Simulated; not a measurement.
A geometry optimisation was started from the structure below. Trisilylamine (intended: SMILES [SiH3]N([SiH3])[SiH3]), bond Si4-H13 stretched by 1.4 A.

```xyz
13

Si     0.2001     1.5964     0.4867
N     -0.0653    -0.0168    -0.1224
Si    -1.6971    -0.5573    -0.4223
Si     1.2233    -1.1887    -0.0215
H     -0.7563     2.4778    -0.1781
H      0.0049     1.6480     1.9386
H      1.5735     1.9679     0.1549
H     -2.4293     0.5635    -1.0078
H     -1.6208    -1.6775    -1.3562
H     -2.3397    -0.9825     0.8265
H      1.2809    -1.7817     1.3195
H      0.9540    -2.2231    -1.0172
H      3.6715     0.1737    -0.6009
```
Charge 0, spin multiplicity 1.

Method: PBE0/def2-TZVP, restricted as run.

After 25 energy evaluations the energy has fallen by 3.83 eV and the intended bonds are there. Against the start: Newly counted as bonds: Si4–H13 (2.86 → 1.49 Å). The end point (C1, close to C3): minimum.

Final geometry:
```xyz
13

Si     0.2536     1.6455     0.4924
N      0.0042     0.0048    -0.0193
Si    -1.5928    -0.5412    -0.4284
Si     1.3406    -1.1031    -0.0690
H     -1.0547     2.3457     0.3849
H      0.7261     1.7149     1.9009
H      1.2534     2.3331    -0.3662
H     -2.1660     0.2536    -1.5463
H     -1.4811    -1.9657    -0.8423
H     -2.5185    -0.4440     0.7316
H      1.1904    -2.1922     0.9328
H      1.4735    -1.7248    -1.4127
H      2.5712    -0.3269     0.2415
```

Bonds are judged by distance (1.2 times the sum of covalent radii, 1.32 for bridging hydrogen, 1.5 where pieces are held stiffly; atoms across a flat four-ring of two O, N, S or halogen bridges, and doubly bridged s-block atoms, are not joined).

The first relaxation and Hessian took very roughly 16 core-minutes.
